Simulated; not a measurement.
Reactions of CH$_{6}$BNZn, SMILES `B[N](C)[ZnH]`.

Calculated with an electronic-structure code (gas phase, PBE0-D4/def2-TZVP geometries, no zero-point term in ΔE). CCSD(T)/CBS is the MP2 limit (def2-TZVPP, def2-QZVPP) plus CCSD(T) − MP2 in def2-TZVPP, frozen cores. DFT in def2-TZVPP. B3LYP here is the variant with VWN-RPA as its local correlation; programs differ in this. Scalar relativity is left out up to krypton. One conformer a species, not always the lowest.

```
                                                                    reaction  CCSD(T)/CBS(def2) (kJ/mol)
                  `B[N](C)[ZnH]` + `CN[SiH2]N` → `BN[SiH2]NC` + `C[NH][ZnH]`                           ?
`B[N](C)[ZnH]` + `N[SiH2]C(F)[SiH3]` → `F[CH]([SiH3])[ZnH]` + `BN(C)[SiH2]N`                         -12
                    `B[N](C)[ZnH]` + `N[SiH2]F` → `BN[SiH2]F` + `C[NH][ZnH]`                          32
                      `B[N](C)[ZnH]` + `BC(C)F` → `BC(B)(C)F` + `C[NH][ZnH]`                         161
```

**Question.** Fill in the missing values. (An estimate is asked.)

**Answer.** The calculation gave: `B[N](C)[ZnH]` + `CN[SiH2]N` → `BN[SiH2]NC` + `C[NH][ZnH]`: +22.4 kJ/mol.

Largest T1 diagnostic: 0.016, for `B[N](C)[ZnH]`.

Wall times of runs on species here (7 to 14 atoms): PBE0-D4/def2-TZVPP single point (11 runs), 1.6 to 4.1 s each; CCSD(T)/def2-TZVPP single point (8 runs), 21 s to 4.6 min each. They ran on 2 to 4 threads of various AMD EPYC, Arm Neoverse and Intel Xeon processors (where recorded). Some hosts were shared with other jobs. The program was a development build.
